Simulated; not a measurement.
These are CAM-B3LYP-D3(BJ)/def2-SVP // B3LYP-D3(BJ)/def2-SVP values and carry that method's errors. Gas-phase values, no solvent. One relaxed conformer stands for a flexible species; it need not be the lowest.  In the def2 sets, heavy atoms carry core potentials.

Reference species: adamantane-like cage (HSn)3(methylSn)O6 (neutral, multiplicity 1).

```
Quantity          Value
-------------  --------
HOMO           -9.44 eV
LUMO           -0.71 eV
HOMO–LUMO gap   8.74 eV
```

After one change: the HOMO rises by 0.55 eV; the LUMO stays essentially unchanged; the HOMO–LUMO gap decreases by 0.57 eV.

Task: What was changed between the two runs? The new species is one of these.
A) adamantane-like cage (HSn)3(but-3-enylSn)O6
B) adamantane-like cage (HSn)3(n-butylSn)O6
C) adamantane-like cage (HSn)3(vinylSn)O6
D) adamantane-like cage (HSn)3(2,2,2-trifluoroethylSn)O6

Result: A, adamantane-like cage (HSn)3(but-3-enylSn)O6
